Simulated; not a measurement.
This geometry of CH3BFS (7 atoms, charge 1, multiplicity 1) is a first-order saddle point.

Level of theory: RKS PBE-D4/def2-SVP.

```xyz
7
Properties=species:S:1:pos:R:3
C -0.648 1.320 -0.155
S 0.764 0.544 0.283
B 0.699 -1.383 0.169
F -0.385 -1.944 -0.229
H -0.796 1.684 -1.194
H -1.406 1.593 0.610
H 1.771 -1.813 0.517
```

Problem. Which two structures does it join? (They come from a converged band through this point; their orientation in space is the band's.)

Solution. No bond is made or broken. The dihedral H5–C1–S2–B3 goes from -180 to 0°. The two ends are copies of one structure, up to a mirror image or an exchange of like atoms.

Image 0:

```xyz
7
Properties=species:S:1:pos:R:3
C -0.556 1.230 -0.268
S 0.975 0.662 -0.120
B 0.664 -1.244 0.273
F -0.578 -1.606 0.325
H -0.697 2.304 -0.497
H -1.448 0.583 -0.149
H 1.641 -1.930 0.436
```

Image 8:

```xyz
7
Properties=species:S:1:pos:R:3
C -0.557 1.231 -0.269
S 0.974 0.659 -0.127
B 0.664 -1.246 0.273
F -0.579 -1.609 0.323
H -1.450 0.587 -0.145
H -0.694 2.306 -0.497
H 1.642 -1.927 0.441
```

Problem. How far does it lie above each of them?

Solution. 1.16 eV above the first and 1.16 eV above the second. This is the barrier of this one path; another mechanism may lie lower. Limits of this set-up: the dipole of an ion depends on the origin.

The run took 2.5 min on 1 CPU thread of a shared host.
